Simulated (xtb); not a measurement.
xtb input (GFN2-xTB):

```bash
xtb mol.xyz --gfn 2 --sp --chrg 1 --uhf 0
```
mol.xyz:
```
3

Bi     0.11208710    -0.62633752     0.77367491
I      2.05489889     0.86234499    -0.61513851
I     -2.23043152     0.11852320    -0.59646559
```

Output:

```
-----------------------------------------------------------
     |                   =====================                   |
     |                           x T B                           |
     |                   =====================                   |
     |                         S. Grimme                         |
     |          Mulliken Center for Theoretical Chemistry        |
     |                    University of Bonn                     |
      -----------------------------------------------------------

   xtb is free software: you can redistribute it and/or modify it under
   the terms of the GNU Lesser General Public License as published by
   the Free Software Foundation, either version 3 of the License, or
   (at your option) any later version.

   xtb is distributed in the hope that it will be useful,
   but WITHOUT ANY WARRANTY; without even the implied warranty of
   MERCHANTABILITY or FITNESS FOR A PARTICULAR PURPOSE.  See the
   GNU Lesser General Public License for more details.

   Cite this work as:
   * C. Bannwarth, E. Caldeweyher, S. Ehlert, A. Hansen, P. Pracht,
     J. Seibert, S. Spicher, S. Grimme, WIREs Comput. Mol. Sci., 2020, 11,
     e01493. DOI: 10.1002/wcms.1493

   for GFN2-xTB:
   * C. Bannwarth, S. Ehlert and S. Grimme., J. Chem. Theory Comput., 2019,
     15, 1652-1671. DOI: 10.1021/acs.jctc.8b01176
   for GFN1-xTB:
   * S. Grimme, C. Bannwarth, P. Shushkov, J. Chem. Theory Comput., 2017,
     13, 1989-2009. DOI: 10.1021/acs.jctc.7b00118
   for GFN0-xTB:
   * P. Pracht, E. Caldeweyher, S. Ehlert, S. Grimme, ChemRxiv, 2019, preprint.
     DOI: 10.26434/chemrxiv.8326202.v1
   for GFN-FF:
   * S. Spicher and S. Grimme, Angew. Chem. Int. Ed., 2020, 59, 15665-15673.
     DOI: 10.1002/anie.202004239

   for ALPB and GBSA implicit solvation:
   * S. Ehlert, M. Stahn, S. Spicher, S. Grimme, J. Chem. Theory Comput.,
     2021, 17, 4250-4261. DOI: 10.1021/acs.jctc.1c00471

   for ddCOSMO and CPCM-X implicit solvation:
   * M. Stahn, S. Ehlert, S. Grimme, J. Phys. Chem. A,
     2023, XX, XXXX-XXXX. DOI: 10.1021/acs.jpca.3c04382

   for DFT-D4:
   * E. Caldeweyher, C. Bannwarth and S. Grimme, J. Chem. Phys., 2017,
     147, 034112. DOI: 10.1063/1.4993215
   * E. Caldeweyher, S. Ehlert, A. Hansen, H. Neugebauer, S. Spicher,
     C. Bannwarth and S. Grimme, J. Chem. Phys., 2019, 150, 154122.
     DOI: 10.1063/1.5090222
   * E. Caldeweyher, J.-M. Mewes, S. Ehlert and S. Grimme, Phys. Chem. Chem. Phys.
     2020, 22, 8499-8512. DOI: 10.1039/D0CP00502A

   for sTDA-xTB:
   * S. Grimme and C. Bannwarth, J. Chem. Phys., 2016, 145, 054103.
     DOI: 10.1063/1.4959605

   in the mass-spec context:
   * V. Asgeirsson, C. Bauer and S. Grimme, Chem. Sci., 2017, 8, 4879.
[...]
        13                         -0.2105515              -5.7294
        14                         -0.1963622              -5.3433
       ...                                ...                  ...
        22                          0.1713953               4.6639
      -------------------------------------------------------------
                  HL-Gap            0.0451858 Eh            1.2296 eV
             Fermi-level           -0.5935694 Eh          -16.1518 eV

 SCC (total)                   0 d,  0 h,  0 min,  0.005 sec
 SCC setup                      ...        0 min,  0.000 sec (  2.254%)
 Dispersion                     ...        0 min,  0.000 sec (  0.623%)
 classical contributions        ...        0 min,  0.000 sec (  0.458%)
 integral evaluation            ...        0 min,  0.001 sec ( 15.253%)
 iterations                     ...        0 min,  0.003 sec ( 60.847%)
 molecular gradient             ...        0 min,  0.001 sec ( 18.831%)
 printout                       ...        0 min,  0.000 sec (  1.483%)

         :::::::::::::::::::::::::::::::::::::::::::::::::::::
         ::                     SUMMARY                     ::
         :::::::::::::::::::::::::::::::::::::::::::::::::::::
         :: total energy              -9.634051021013 Eh    ::
         :: gradient norm              0.048711058820 Eh/a0 ::
         :: HOMO-LUMO gap              1.229567222404 eV    ::
         ::.................................................::
         :: SCC energy                -9.640159150907 Eh    ::
         :: -> isotropic ES            0.136400148093 Eh    ::
         :: -> anisotropic ES          0.010484299668 Eh    ::
         :: -> anisotropic XC         -0.003637695809 Eh    ::
         :: -> dispersion             -0.003309968511 Eh    ::
         :: repulsion energy           0.006108129894 Eh    ::
         :: add. restraining           0.000000000000 Eh    ::
         :: total charge               1.000000000042 e     ::
         :::::::::::::::::::::::::::::::::::::::::::::::::::::

           -------------------------------------------------
          |                Property Printout                |
           -------------------------------------------------

    * Orbital Energies and Occupations

         #    Occupation            Energy/Eh            Energy/eV
      -------------------------------------------------------------
         1        2.0000           -1.3182376             -35.8711
         2        2.0000           -0.9481708             -25.8010
         3        2.0000           -0.9372059             -25.5027
         4        2.0000           -0.6765941             -18.4111
         5        2.0000           -0.6608225             -17.9819
         6        2.0000           -0.6424420             -17.4817
         7        2.0000           -0.6220914             -16.9280
         8        2.0000           -0.6171034             -16.7922
         9        2.0000           -0.6163362             -16.7714 (HOMO)
Note: The following floating-point exceptions are signalling: IEEE_UNDERFLOW_FLAG IEEE_DENORMAL
normal termination of xtb
        10                         -0.5711505             -15.5418 (LUMO)
        11                         -0.4428469             -12.0505
        12                         -0.4142183             -11.2715
        13                         -0.2105515              -5.7294
        14                         -0.1963622              -5.3433
        15                         -0.1962116              -5.3392
        16                         -0.1947454              -5.2993
        17                         -0.1910743              -5.1994
        18                         -0.1888935              -5.1401
        19                         -0.1864736              -5.0742
        20                         -0.1573981              -4.2830
       ...                                ...                  ...
        22                          0.1713953               4.6639
      -------------------------------------------------------------
                  HL-Gap            0.0451858 Eh            1.2296 eV
             Fermi-level           -0.5935694 Eh          -16.1518 eV

     #   Z          covCN         q      C6AA      α(0)
     1  83 Bi       1.758     0.914   464.446    42.412
     2  53 I        0.885     0.043   368.643    33.145
     3  53 I        0.885     0.043   368.643    33.145

 Mol. C6AA /au·bohr⁶  :       3584.402841
 Mol. C8AA /au·bohr⁸  :     384739.360230
 Mol. α(0) /au        :        108.701481

Wiberg/Mayer (AO) data.
largest (>0.10) Wiberg bond orders for each atom

 ---------------------------------------------------------------------------
     #   Z sym  total        # sym  WBO       # sym  WBO       # sym  WBO
 ---------------------------------------------------------------------------
     1  83 Bi   2.527 --     3 I    1.264     2 I    1.264
     2  53 I    1.416 --     1 Bi   1.264     3 I    0.153
     3  53 I    1.416 --     1 Bi   1.264     2 I    0.153
 ---------------------------------------------------------------------------

Topologies differ in total number of bonds
Writing topology from bond orders to xtbtopo.mol

molecular dipole:
                 x           y           z       tot (Debye)
 q only:        0.179      -1.002       1.238
   full:        0.346      -1.933       2.387       7.856
molecular quadrupole (traceless):
                xx          xy          yy          xz          yz          zz
 q only:       -0.280       0.003      -0.362       0.440      -2.511       0.642
  q+dip:       -9.817      -2.523       4.219       0.476      -2.343       5.599
   full:       -9.259      -2.397       4.094       0.347      -1.626       5.165

           -------------------------------------------------
          | TOTAL ENERGY               -9.634051021013 Eh   |
          | GRADIENT NORM               0.048711058820 Eh/α |
          | HOMO-LUMO GAP               1.229567222404 eV   |
           -------------------------------------------------

------------------------------------------------------------------------
------------------------------------------------------------------------
 total:
 SCF:
```
